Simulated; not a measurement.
All-electron atom: Zn+ in [Ar] 3d10 4s1. All-electron calculation, scalar-relativistic Kohn-Sham, exchange-only r2SCAN, spin-polarised, spherical densities, finite nucleus; open shells are filled with parallel spins first; meta-GGA in the generalised Kohn-Sham scheme; Fermi nuclear charge, rms radius 3.9283 fm. Program: a radial shooting solver on a logarithmic mesh with Libxc functionals.

Normalised radial functions P(r) = r R(r), r in bohr:

r,3d up
0.006623,0.0001
0.007588,0.0001
0.008693,0.0002
0.01004,0.0003
0.0115,0.0004
0.01318,0.0006
0.0151,0.0009
0.01744,0.0014
0.01998,0.0020
0.02289,0.0030
0.02622,0.0043
0.03004,0.0063
0.03469,0.0092
0.03975,0.0132
0.04554,0.0187
0.05217,0.0265
0.05977,0.0371
0.06903,0.0525
0.07909,0.0723
0.09061,0.0983
0.1038,0.1321
0.1189,0.1752
0.1374,0.2322
0.1574,0.2980
0.1803,0.3756
0.2065,0.4641
0.2366,0.5612
0.2733,0.6694
0.3131,0.7716
0.3587,0.8662
0.411,0.9461
0.4708,1.0045
0.5438,1.0350
0.623,1.0304
0.7138,0.9943
0.8177,0.9310
0.9369,0.8466
1.082,0.7422
1.24,0.6374
1.42,0.5328
1.627,0.4331
1.879,0.3364
2.153,0.2559
2.466,0.1875
2.826,0.1316
3.237,0.0876
3.739,0.0531
4.284,0.0306
4.908,0.0162
5.623,0.0078
6.442,0.0033
7.439,0.0011
8.523,0.0004
9.765,0.0001

3d up: eigenvalue -18.943 eV, 0 radial nodes, <r> = 0.906 bohr, 90 % of the charge inside 1.60 bohr.

Cost: the calculation behind this took 0.22 s of wall time on one thread (processor not recorded).
